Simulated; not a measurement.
Calculated with an electronic-structure code (gas phase, PBE0-D4/def2-TZVP geometries, no zero-point term in ΔE). CCSD(T)/CBS adds triple-zeta CCSD(T) − MP2 to the extrapolated MP2 energy (def2 sets, frozen cores). This one scheme is used for every species. For Ge outer-core shells are correlated without core-valence functions, which leaves a few kJ/mol of doubt a bond. Scalar relativity is left out up to krypton. Each species was taken in one conformer, which may not be the lowest.

`[CH3][GeH2][SiH2]Cl` + `C[SiH2]O` → `C[SiH2][O][GeH2][CH3]` + `[SiH3]Cl`  (cleavage of the Ge–Si bond)

```json
{"species": "`[CH3][GeH2][SiH2]Cl`", "HF/def2-QZVPP energy (Eh)": "-2865.90437"}
{"species": "`C[SiH2]O`", "HF/def2-QZVPP energy (Eh)": "-405.29096"}
{"species": "`C[SiH2][O][GeH2][CH3]`", "HF/def2-QZVPP energy (Eh)": "-2520.94673"}
{"species": "`[SiH3]Cl`", "HF/def2-QZVPP energy (Eh)": "-750.27045"}
```

(1) Work out ΔE.

Largest T1 diagnostic among the species: 0.011.

## Answers

(1) ΔE = (-2520.94673) + (-750.27045) − (-2865.90437) − (-405.29096) = -0.02185 Eh = -0.59 eV. CCSD(T)/CBS gives -0.31 eV.

From PBE to PBE0 (25 % exact exchange), in def2-TZVPP and without D4, ΔE moves by −0.06 eV. In def2-TZVPP, CCSD(T) changes the Hartree–Fock value by +0.21 eV (the triples alone add +0.02 eV) and MP2 changes it by +0.18 eV.

Wall times of runs on species here (5 to 15 atoms): PBE0-D4/def2-TZVPP single point (4 runs), 1.1 to 6 s each on 2 to 4 threads, plus one NVIDIA H100 GPU for one of the runs; PBE0-D4/def2-TZVP vibrational analysis (2 runs), 13 s to 2.1 min each on 2 threads. They ran on AMD EPYC 7R13 or Arm Neoverse V1 (where recorded). Some hosts and some GPUs were shared with other jobs. The program was a development build.
